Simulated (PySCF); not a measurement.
PySCF input for BH3N, SMILES [NH]B, multiplicity 2, PBE/def2-TZVPD. The structure is a stationary point at PBE-D3(BJ)/def2-TZVP. The isomer is the one that the SMILES or the coordinates give; other isomers of the formula were not compared.

```python
import numpy as np
from pyscf import gto, scf, dft, lo
from pyscf.data import radii
from pyscf.prop.polarizability import uks as pol

mol = gto.M(
    atom='''
    B    -0.01422828   -0.68764065    0.00000000
    N     0.05900372    0.63684027    0.00000000
    H     0.96847247   -1.39989623    0.00000000
    H    -1.11040722   -1.22996880    0.00000000
    H    -0.19994990    1.61018641    0.00000000
    ''',
    basis='def2-TZVPD',
    charge=0,
    spin=1,
    max_memory=1600,
    verbose=4,
)
mf = dft.UKS(mol, xc='pbe').density_fit(auxbasis='def2-universal-jkfit')
mf.grids.level = 3
mf.conv_tol = 1e-10
mf.max_cycle = 100
mf.kernel()
fine, coarse = mf.grids, dft.Grids(mol).set(level=1).build(with_non0tab=True)
for _ in range(3):  # follow internal instabilities
    mf.grids = coarse
    mo, _, stable, _ = mf.stability(return_status=True, nroots=4)
    mf.grids = fine
    if stable:
        break
    mf.kernel(mf.make_rdm1(mo, mf.mo_occ))
mf.analyze()

# [left out here: the lines that compute and print the populations, bond orders and multipoles]
```

Program output:

```
[...]
MO #67  energy= 1.90842122791087   | 1.91039679477244   occ= 0 | 0
MO #68  energy= 1.93046329077887   | 1.92994681795659   occ= 0 | 0
MO #69  energy= 1.98286586350446   | 1.99216515910326   occ= 0 | 0
MO #70  energy= 2.0262828001606    | 2.02452155026673   occ= 0 | 0
MO #71  energy= 2.0804939840354    | 2.10633011072445   occ= 0 | 0
MO #72  energy= 2.18204818030626   | 2.19637684441871   occ= 0 | 0
MO #73  energy= 2.18418317129965   | 2.22279648127142   occ= 0 | 0
MO #74  energy= 2.24824852905015   | 2.25802855401682   occ= 0 | 0
MO #75  energy= 2.31627884900973   | 2.33492503459868   occ= 0 | 0
MO #76  energy= 2.37321523884143   | 2.39737605984122   occ= 0 | 0
MO #77  energy= 2.3829679118593    | 2.41459194579282   occ= 0 | 0
MO #78  energy= 2.67246521043572   | 2.68639560622267   occ= 0 | 0
MO #79  energy= 2.68271222929486   | 2.6872525531531    occ= 0 | 0
MO #80  energy= 2.76664181609983   | 2.78427132990616   occ= 0 | 0
MO #81  energy= 2.78028017647615   | 2.80536161122391   occ= 0 | 0
MO #82  energy= 2.91394205827553   | 2.92979116711014   occ= 0 | 0
MO #83  energy= 2.95249988335751   | 2.96924511913685   occ= 0 | 0
MO #84  energy= 3.02912490294355   | 3.04601180056823   occ= 0 | 0
MO #85  energy= 3.18012568695742   | 3.1941538857298    occ= 0 | 0
MO #86  energy= 3.33285022112516   | 3.34940780458942   occ= 0 | 0
MO #87  energy= 3.76802689245914   | 3.79018494138288   occ= 0 | 0
MO #88  energy= 3.80393501040563   | 3.86401306694247   occ= 0 | 0
MO #89  energy= 3.86577079356564   | 3.91343473704318   occ= 0 | 0
MO #90  energy= 4.14974677169499   | 4.18539377279912   occ= 0 | 0
MO #91  energy= 4.31993001790544   | 4.36235888310007   occ= 0 | 0
MO #92  energy= 4.5336588309673    | 4.60467307613979   occ= 0 | 0
MO #93  energy= 4.57633238000263   | 4.62795196585252   occ= 0 | 0
MO #94  energy= 4.61715561791808   | 4.6539045103714    occ= 0 | 0
MO #95  energy= 4.76736454104794   | 4.78217817606611   occ= 0 | 0
MO #96  energy= 4.77111283069623   | 4.83721582866015   occ= 0 | 0
MO #97  energy= 4.92447511197439   | 4.96085744817446   occ= 0 | 0
MO #98  energy= 5.11720912309172   | 5.14791630453363   occ= 0 | 0
MO #99  energy= 5.80643797905478   | 5.82678585848124   occ= 0 | 0
MO #100 energy= 14.656820149403    | 14.656512762613    occ= 0 | 0
MO #101 energy= 31.7379150752629   | 31.7561978564958   occ= 0 | 0

To work with the spin densities directly, `use mulliken_meta_spin()` only printing them here.

 ** Mulliken spin pop alpha/beta on meta-lowdin orthogonal AOs **
 ** Mulliken Spin Density (per AO)  **
spin_pop of  0 B 1s       -0.00001
spin_pop of  0 B 2s       -0.02046
spin_pop of  0 B 3s        0.00024
spin_pop of  0 B 4s        0.00001
spin_pop of  0 B 5s        0.00002
spin_pop of  0 B 6s       -0.00000
spin_pop of  0 B 2px      -0.00987
spin_pop of  0 B 2py      -0.01642
spin_pop of  0 B 2pz      -0.03709
spin_pop of  0 B 3px       0.00151
spin_pop of  0 B 3py       0.00008
spin_pop of  0 B 3pz       0.00004
spin_pop of  0 B 4px       0.00006
spin_pop of  0 B 4py      -0.00000
spin_pop of  0 B 4pz      -0.00001
spin_pop of  0 B 3dxy      0.00167
spin_pop of  0 B 3dyz     -0.00024
spin_pop of  0 B 3dz^2     0.00007
spin_pop of  0 B 3dxz     -0.00000
spin_pop of  0 B 3dx2-y2   -0.00006
spin_pop of  0 B 4dxy     -0.00001
spin_pop of  0 B 4dyz     -0.00000
spin_pop of  0 B 4dz^2    -0.00000
spin_pop of  0 B 4dxz     -0.00000
spin_pop of  0 B 4dx2-y2    0.00000
spin_pop of  0 B 5dxy      0.00141
spin_pop of  0 B 5dyz     -0.00004
spin_pop of  0 B 5dz^2     0.00001
spin_pop of  0 B 5dxz      0.00000
spin_pop of  0 B 5dx2-y2    0.00000
spin_pop of  0 B 4f-3      0.00004
spin_pop of  0 B 4f-2     -0.00000
spin_pop of  0 B 4f-1      0.00006
spin_pop of  0 B 4f+0      0.00001
spin_pop of  0 B 4f+1      0.00000
spin_pop of  0 B 4f+2      0.00000
spin_pop of  0 B 4f+3      0.00008
spin_pop of  1 N 1s       -0.00001
spin_pop of  1 N 2s        0.03268
spin_pop of  1 N 3s        0.00025
spin_pop of  1 N 4s        0.00001
spin_pop of  1 N 5s        0.00002
spin_pop of  1 N 6s        0.00001
spin_pop of  1 N 2px       0.72565
spin_pop of  1 N 2py       0.02682
spin_pop of  1 N 2pz       0.03778
spin_pop of  1 N 3px       0.00421
spin_pop of  1 N 3py       0.00005
spin_pop of  1 N 3pz      -0.00014
spin_pop of  1 N 4px       0.00011
spin_pop of  1 N 4py       0.00003
spin_pop of  1 N 4pz      -0.00001
spin_pop of  1 N 3dxy      0.00026
spin_pop of  1 N 3dyz      0.00001
spin_pop of  1 N 3dz^2     0.00054
spin_pop of  1 N 3dxz     -0.00006
spin_pop of  1 N 3dx2-y2   -0.00113
spin_pop of  1 N 4dxy      0.00018
spin_pop of  1 N 4dyz     -0.00001
spin_pop of  1 N 4dz^2    -0.00001
spin_pop of  1 N 4dxz     -0.00001
spin_pop of  1 N 4dx2-y2    0.00006
spin_pop of  1 N 5dxy      0.00027
spin_pop of  1 N 5dyz     -0.00004
spin_pop of  1 N 5dz^2    -0.00000
spin_pop of  1 N 5dxz     -0.00000
spin_pop of  1 N 5dx2-y2    0.00001
spin_pop of  1 N 4f-3     -0.00019
spin_pop of  1 N 4f-2     -0.00001
spin_pop of  1 N 4f-1      0.00006
spin_pop of  1 N 4f+0      0.00008
spin_pop of  1 N 4f+1      0.00005
spin_pop of  1 N 4f+2     -0.00011
spin_pop of  1 N 4f+3      0.00001
spin_pop of  2 H 1s        0.11319
spin_pop of  2 H 2s        0.00021
spin_pop of  2 H 3s        0.00002
spin_pop of  2 H 2px       0.00010
spin_pop of  2 H 2py      -0.00001
spin_pop of  2 H 2pz      -0.00000
spin_pop of  2 H 3px       0.00003
spin_pop of  2 H 3py       0.00035
spin_pop of  2 H 3pz       0.00000
spin_pop of  3 H 1s        0.14957
spin_pop of  3 H 2s        0.00023
spin_pop of  3 H 3s        0.00001
spin_pop of  3 H 2px       0.00012
spin_pop of  3 H 2py      -0.00005
spin_pop of  3 H 2pz       0.00000
spin_pop of  3 H 3px       0.00010
spin_pop of  3 H 3py       0.00010
spin_pop of  3 H 3pz       0.00000
spin_pop of  4 H 1s       -0.01522
spin_pop of  4 H 2s       -0.00010
spin_pop of  4 H 3s       -0.00001
spin_pop of  4 H 2px       0.00217
spin_pop of  4 H 2py       0.00004
spin_pop of  4 H 2pz      -0.00011
spin_pop of  4 H 3px       0.00082
spin_pop of  4 H 3py      -0.00001
spin_pop of  4 H 3pz      -0.00004
 ** Mulliken Spin Density (per atom)  **
spin density of  0 B =     -0.07894
spin density of  1 N =      0.82741
spin density of  2 H =      0.11389
spin density of  3 H =      0.15008
spin density of  4 H =     -0.01245
 ** Mulliken pop alpha/beta on meta-lowdin orthogonal AOs **
 ** Mulliken pop       alpha | beta **
pop of  0 B 1s        0.99980 | 0.99981
pop of  0 B 2s        0.41746 | 0.43793
pop of  0 B 3s        0.00205 | 0.00182
pop of  0 B 4s        0.00016 | 0.00016
pop of  0 B 5s        0.00025 | 0.00023
pop of  0 B 6s        0.00006 | 0.00006
pop of  0 B 2px       0.47299 | 0.48286
pop of  0 B 2py       0.39058 | 0.40701
pop of  0 B 2pz       0.22937 | 0.26646
pop of  0 B 3px       0.00378 | 0.00227
pop of  0 B 3py       0.00481 | 0.00473
pop of  0 B 3pz       0.00005 | 0.00001
pop of  0 B 4px       0.00010 | 0.00004
pop of  0 B 4py       0.00132 | 0.00132
pop of  0 B 4pz       0.00031 | 0.00032
pop of  0 B 3dxy      0.00175 | 0.00009
pop of  0 B 3dyz      0.00117 | 0.00141
pop of  0 B 3dz^2     0.00052 | 0.00046
pop of  0 B 3dxz      0.00000 | 0.00000
pop of  0 B 3dx2-y2    0.00093 | 0.00099
pop of  0 B 4dxy      0.00003 | 0.00004
pop of  0 B 4dyz      0.00000 | 0.00001
pop of  0 B 4dz^2     0.00006 | 0.00007
pop of  0 B 4dxz      0.00000 | 0.00000
pop of  0 B 4dx2-y2    0.00011 | 0.00011
pop of  0 B 5dxy      0.00147 | 0.00005
pop of  0 B 5dyz      0.00036 | 0.00040
pop of  0 B 5dz^2     0.00009 | 0.00008
pop of  0 B 5dxz      0.00000 | 0.00000
pop of  0 B 5dx2-y2    0.00025 | 0.00025
pop of  0 B 4f-3      0.00029 | 0.00024
pop of  0 B 4f-2      0.00000 | 0.00000
pop of  0 B 4f-1      0.00020 | 0.00015
pop of  0 B 4f+0      0.00004 | 0.00003
pop of  0 B 4f+1      0.00022 | 0.00021
pop of  0 B 4f+2      0.00001 | 0.00001
pop of  0 B 4f+3      0.00014 | 0.00006
pop of  1 N 1s        0.99994 | 0.99995
pop of  1 N 2s        0.66854 | 0.63586
pop of  1 N 3s        0.00173 | 0.00148
pop of  1 N 4s        0.00029 | 0.00028
pop of  1 N 5s        0.00007 | 0.00005
pop of  1 N 6s        0.00008 | 0.00007
pop of  1 N 2px       0.92156 | 0.19592
pop of  1 N 2py       0.65829 | 0.63146
pop of  1 N 2pz       0.76507 | 0.72729
pop of  1 N 3px       0.00446 | 0.00025
pop of  1 N 3py       0.00109 | 0.00104
pop of  1 N 3pz       0.00118 | 0.00132
pop of  1 N 4px       0.00015 | 0.00004
pop of  1 N 4py       0.00017 | 0.00014
pop of  1 N 4pz       0.00001 | 0.00002
pop of  1 N 3dxy      0.00053 | 0.00027
pop of  1 N 3dyz      0.00001 | 0.00000
pop of  1 N 3dz^2     0.00095 | 0.00041
pop of  1 N 3dxz      0.00004 | 0.00010
pop of  1 N 3dx2-y2    0.00095 | 0.00207
pop of  1 N 4dxy      0.00041 | 0.00023
pop of  1 N 4dyz      0.00030 | 0.00031
pop of  1 N 4dz^2     0.00008 | 0.00008
pop of  1 N 4dxz      0.00001 | 0.00002
pop of  1 N 4dx2-y2    0.00022 | 0.00016
pop of  1 N 5dxy      0.00055 | 0.00028
pop of  1 N 5dyz      0.00052 | 0.00056
pop of  1 N 5dz^2     0.00007 | 0.00007
pop of  1 N 5dxz      0.00000 | 0.00000
pop of  1 N 5dx2-y2    0.00017 | 0.00017
pop of  1 N 4f-3      0.00039 | 0.00058
pop of  1 N 4f-2      0.00000 | 0.00001
pop of  1 N 4f-1      0.00039 | 0.00032
pop of  1 N 4f+0      0.00015 | 0.00007
pop of  1 N 4f+1      0.00006 | 0.00001
pop of  1 N 4f+2      0.00008 | 0.00019
pop of  1 N 4f+3      0.00023 | 0.00022
pop of  2 H 1s        0.52814 | 0.41496
pop of  2 H 2s        0.00182 | 0.00161
pop of  2 H 3s        0.00063 | 0.00061
pop of  2 H 2px       0.00039 | 0.00030
pop of  2 H 2py       0.00044 | 0.00045
pop of  2 H 2pz       0.00000 | 0.00000
pop of  2 H 3px       0.00029 | 0.00025
pop of  2 H 3py       0.00082 | 0.00047
pop of  2 H 3pz       0.00002 | 0.00002
pop of  3 H 1s        0.54391 | 0.39433
pop of  3 H 2s        0.00181 | 0.00159
pop of  3 H 3s        0.00059 | 0.00058
pop of  3 H 2px       0.00043 | 0.00031
pop of  3 H 2py       0.00038 | 0.00043
pop of  3 H 2pz       0.00000 | 0.00000
pop of  3 H 3px       0.00027 | 0.00017
pop of  3 H 3py       0.00067 | 0.00057
pop of  3 H 3pz       0.00001 | 0.00001
pop of  4 H 1s        0.34925 | 0.36447
pop of  4 H 2s        0.00310 | 0.00320
pop of  4 H 3s        0.00240 | 0.00242
pop of  4 H 2px       0.00225 | 0.00009
pop of  4 H 2py       0.00041 | 0.00036
pop of  4 H 2pz       0.00113 | 0.00124
pop of  4 H 3px       0.00092 | 0.00009
pop of  4 H 3py       0.00028 | 0.00029
pop of  4 H 3pz       0.00013 | 0.00017
In total             8.00000 | 7.00000
 [note: PySCF takes these on meta-Lowdin orbitals]
 ** Mulliken atomic charges   ( Nelec_alpha | Nelec_beta ) **
charge of  0B =     -0.14040  (     2.53073      2.60967 )
charge of  1N =     -0.23010  (     4.02876      3.20134 )
charge of  2H =      0.04876  (     0.53257      0.41867 )
charge of  3H =      0.05393  (     0.54807      0.39800 )
charge of  4H =      0.26780  (     0.35988      0.37232 )
Dipole moment(X, Y, Z, Debye): -0.36254,  1.12058,  0.00000
Mulliken charges [-0.3256  0.0221  0.0427  0.041   0.2197] spin [-0.0908  0.8233  0.1199  0.1588 -0.0112]
lowdin charges [-0.3217  0.1991  0.0367  0.0458  0.0401] spin [0.1736 0.6435 0.0673 0.0914 0.0242]
meta_lowdin charges [-0.1404 -0.2301  0.0488  0.0539  0.2678] spin [-0.0789  0.8274  0.1139  0.1501 -0.0124]
bond order B1-N2: Mayer 2.094, Wiberg (Lowdin) 2.392
bond order B1-H3: Mayer 0.852, Wiberg (Lowdin) 0.825
bond order N2-H3: Mayer 0.121, Wiberg (Lowdin) 0.287
bond order B1-H4: Mayer 0.828, Wiberg (Lowdin) 0.805
bond order N2-H4: Mayer 0.135, Wiberg (Lowdin) 0.297
bond order H3-H4: Mayer -0.004, Wiberg (Lowdin) 0.140
bond order B1-H5: Mayer 0.012, Wiberg (Lowdin) 0.252
bond order N2-H5: Mayer 0.968, Wiberg (Lowdin) 1.109
dipole / D [-0.3625  1.1206  0.    ] traceless quadrupole (Buckingham) / D A [[-1.4893 -0.9179  0.    ]
 [-0.9179  3.4602  0.    ]
 [ 0.      0.     -1.9709]]
ESP charges [ 0.0294 -0.4146  0.0249  0.011   0.3493]
Isotropic polarizability 28.4343854345
Polarizability anisotropy 14.8965753213
 [note: PySCF takes this from the diagonal elements only; the xy element, 0.72 bohr^3, is left out, so the full anisotropy is slightly larger]
```

The calculation finished and met its thresholds.

Cost: very roughly 50 core-seconds.
